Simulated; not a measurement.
The xenon ion Xe2+, 52 electrons, occupied as [Kr] 4d8 5s2 5p4 6s2 (not the ground configuration). Calculated with a radial shooting solver on a logarithmic mesh with Libxc functionals: Dirac Kohn-Sham, PW91, spin-unpolarised, spherical densities, finite nucleus; open shells fill j = l - 1/2 first; Fermi nuclear charge, rms radius 4.7859 fm.

Normalised radial functions P(r) = r R(r) (large component), r in bohr:

```
   r/bohr * 4p3/2 (the largest magnitude, 1.33, reaches the edge; | marks zero)
 0.001253                             *
 0.001459                             *
 0.001698                             *
 0.001961                             *
 0.002283                             *
 0.002658                             *
 0.003095                             *
 0.003574                             *
 0.004161                             *
 0.004844                             *
 0.005594                             *
 0.006512                             |*
 0.007581                             |*
 0.008755                             |*
  0.01019                             |*
  0.01187                             | *
  0.01381                             | *
  0.01595                             |  *
  0.01857                             |   *
  0.02162                             |   *
  0.02497                             |    *
  0.02907                             |     *
  0.03384                             |       *
  0.03908                             |        *
   0.0455                             |         *
  0.05297                             |         *
  0.06166                             |         *
  0.07121                             |         *
   0.0829                             |       *
  0.09651                             |    *
   0.1115                             | *
   0.1298                          *  |
   0.1511                      *      |
   0.1745                 *           |
   0.2031              *              |
   0.2364              *              |
   0.2752                *            |
   0.3179                     *       |
   0.3701                             *
   0.4308                             |         *
   0.4975                             |                 *
   0.5792                             |                       *
   0.6743                             |                          *
   0.7787                             |                         *
   0.9066                             |                     *
    1.055                             |                *
    1.229                             |          *
    1.419                             |     *
    1.652                             |  *
    1.923                             |*
    2.221                             |*
    2.586                             *
     3.01                             *
    3.476                             *
    4.047                             *
    4.711                             *
    5.484                             *
    6.334                             *
    7.374                             *
    8.584                             *
    9.914                             *
    11.54                             *
```

4p3/2: eigenvalue -184.68 eV, 2 radial nodes at r = 0.119, 0.368 bohr, <r> = 0.761 bohr, 90 % of the charge inside 1.11 bohr.

Time and hardware: the calculation behind this took 0.12 s of wall time on one thread of Arm Neoverse V2. The host was shared, so the time is rough.
